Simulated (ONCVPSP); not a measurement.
## Plane-wave convergence, ONCV potential for copper (Cu)

| Item | Value |
| --- | --- |
| Element | copper |
| Generator | ONCVPSP 4.0.1 |
| Type | optimised norm-conserving Vanderbilt (ONCV) |
| Functional | PBE |
| Relativity | non-relativistic |
| Frozen core | [Ne] |
| Valence charge | 19 |
| Reference configuration | 3s2 3p6 3d10 4s1 |
| Partial waves | 3s+4s: rc 1.35 bohr, ncon 3, nbas 6, qcut 10.2 1/bohr, 2 projectors; 3p: rc 1.15 bohr, ncon 4, nbas 8, qcut 11.1 1/bohr, 2 projectors, debl 1.9 Ha; 3d: rc 1.60 bohr, ncon 5, nbas 9, qcut 9.7 1/bohr, 2 projectors, debl 2.8 Ha |
| Local potential | polynomial inside 0.95 bohr (lpopt 5, dvloc0 0 Ha) |
| Core correction | Teter function, fcfact 2, rcfact 1.35 |

In the p channel the program set the typed energies aside and used -2.613, 0.250 Ha.

**Question.** For each optimised wave give the share of its norm inside rc, the residual kinetic energy above qcut (Ha) and the cutoffs (Ha) for errors of 10, 1, 0.1 and 0.01 mHa per electron.

**Answer.**

| wave | norm inside rc | residual KE | 10 mHa | 1 mHa | 0.1 mHa | 0.01 mHa |
| --- | --- | --- | --- | --- | --- | --- |
| 3s | 0.973 | 2.3e-07 | 12.2 | 29.6 | 38.0 | 44.0 |
| 4s | 0.045 | 8.3e-08 | 8.3 | 19.8 | 33.2 | 40.9 |
| 3p | 0.893 | 2.5e-06 | 35.2 | 44.3 | 51.5 | 57.8 |
| p projector 2 | 0.036 | 2.8e-07 | 25.3 | 36.0 | 45.1 | 52.3 |
| 3d | 0.846 | 8.5e-05 | 35.9 | 41.5 | 48.0 | 119.1 |
| d projector 2 | 0.163 | 4.1e-04 | 37.5 | 44.4 | 85.9 | 141.3 |

The occupied waves need 44 Ha and 52 Ha for 1 and 0.1 mHa. 1 of 4 tests not solved or not reliable.

Run time: the ONCVPSP run behind this needed 4 s (wall time) on one thread (processor not recorded).
